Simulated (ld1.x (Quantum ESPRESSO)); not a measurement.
Cutoff test, As, PAW

arsenic, PAW, made with ld1.x (Quantum ESPRESSO) 7.5 (LDA (PZ), scalar-relativistic). Core [Ar], reference 3d10 4s2 4p2.5 (charge +0.5). Waves: 4s (bound): rcut 1.15, rcutus 1.55 bohr; 4s channel at -0.15 Ry: rcut 1.15, rcutus 1.55 bohr; 4p (bound): rcut 1.25, rcutus 1.55 bohr; 4p channel at -0.15 Ry: rcut 1.25, rcutus 1.55 bohr; 3d (bound): rcut 0.70, rcutus 0.75 bohr; 3d channel at -2.85 Ry: rcut 0.70, rcutus 0.75 bohr. Local part: all-electron potential smoothed inside 1.00 bohr (lloc = -1). Core correction: Bessel-smoothed model core inside 0.60 bohr. Augmentation charge: PSQ, inside the norm-conserving radii.

The pseudo-atom Hamiltonian at the reference potential is diagonalised in spherical Bessel functions j_l(qr) that vanish at 20 bohr, with q² up to the cutoff. All-electron valence levels (Ry): 4s -1.3940, 4p -0.6811, 3d -3.3463.

Problem. How do the lowest levels (Ry) of each channel move with the cutoff, and are there ghosts?

Solution.

```tsv
cutoff (Ry)	s #1	s #2	p #1	p #2	d #1	d #2	f #1	f #2	Σ f·Δε (mRy)
8	-1.3736	-0.1825	-0.6778	-0.0815	-0.0851	0.0090	0.0365	0.1476	32660.2
25	-1.3945	-0.2558	-0.6810	-0.0818	-0.1837	-0.0103	0.0365	0.1476	31626.6
50	-5.5615	-1.3940	-1.7826	-0.6811	-0.6569	-0.0309	0.0365	0.1476	26892.8
100	-6.2306	-1.3941	-2.2181	-0.6812	-2.6527	-0.0521	0.0365	0.1476	6934.5
180	-6.2470	-1.3941	-2.2287	-0.6812	-3.3401	-0.0565	0.0365	0.1476	60.9
400	-6.2470	-1.3941	-2.2289	-0.6812	-3.3462	-0.0565	0.0365	0.1476	0.0
```

Result: ghost states, extra bound levels that the all-electron valence spectrum of the same l lacks: s at -85.0 eV, p at -30.3 eV (a true bound ghost makes a file unfit for plane-wave use); 10 mRy is reached at 300 Ry and 1 mRy at over 300 Ry.

Its largest configuration-test error is -325 meV.

The run behind this took 2.8 s on one thread (processor not recorded).
